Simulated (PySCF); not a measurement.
These are PBE0-D4/def2-TZVP run with PySCF 2.14.0 values and carry that method's errors. All species are isolated molecules in the gas phase. Excitations are Tamm–Dancoff values on a coarser integration grid. The basis has no diffuse functions, so Rydberg states are missing or too high.

Reference species (SMILES): `F/C=C/Cl` (neutral, multiplicity 1).

The dipole moment comes out as 0.16 D. The S1 excitation (TDA) is 6.46 eV and the S1–T1 gap (TDA) is 2.35 eV.

Changed species: `C=C(F)Cl`.

Q: Give the shifts of the dipole moment, S1 excitation (TDA) and S1–T1 gap (TDA).

A: the dipole moment goes up by 1.07 D, to 1.23 D; the S1 excitation (TDA) goes up by 0.38 eV, to 6.84 eV; the S1–T1 gap (TDA) rises by 0.17 eV, to 2.52 eV.
